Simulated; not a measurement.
Task: Pu XXX, 65 electrons, occupied as [Kr] 4d10 4f14 5s2 5p3 (the NIST ground configuration). All-electron calculation, Dirac Kohn-Sham, exchange-only PBE, spin-unpolarised, spherical densities, finite nucleus; open shells fill j = l - 1/2 first; Fermi nuclear charge, rms radius 5.8948 fm. Program: a radial shooting solver on a logarithmic mesh with Libxc functionals. Some entries of the table are withheld. Estimate them.

orbital  occ.  eigenvalue (eV)  r(max) (bohr)  <r^2> (bohr^2)
1s1/2       2        -122693.1       0.007818       0.0002466
2s1/2       2        -23763.63        0.04699        0.003616
2p1/2       2        -22989.47        0.03330        0.002476
2p3/2       4        -18726.26        0.04250        0.003636
3s1/2       2        -6627.949         0.1327         0.02336
3p1/2       2        -6269.962         0.1225         0.02090
3p3/2       4        -5279.450         0.1407         0.02696
3d3/2       4        -4707.947            (1)         0.02015
3d5/2       6        -4508.895            (2)         0.02175
4s1/2       2        -2274.352         0.2940          0.1066
4p1/2       2        -2110.385         0.2895          0.1057
4p3/2       4        -1844.793         0.3240          0.1314
4d3/2       4              (3)         0.3107          0.1288
4d5/2       6              (4)         0.3205          0.1366
4f5/2       6        -1188.349         0.2694          0.1245
4f7/2       8        -1174.921         0.2735          0.1280
5s1/2       2        -1044.280         0.5876          0.3977
5p1/2       2        -974.4094         0.5979          0.4158
5p3/2       1        -893.0359         0.6558          0.4923
5d3/2       0        -783.4281         0.6797          0.5384
5d5/2       0        -768.4630         0.6955          0.5609
6s1/2       0        -607.8424          1.031           1.108

Result: 
(1) 3d3/2 r(max) (bohr): 0.1080
(2) 3d5/2 r(max) (bohr): 0.1128
(3) 4d3/2 eigenvalue (eV): -1582.328
(4) 4d5/2 eigenvalue (eV): -1533.110

Cost: the calculation behind this took 0.19 s of wall time on one thread (processor not recorded).
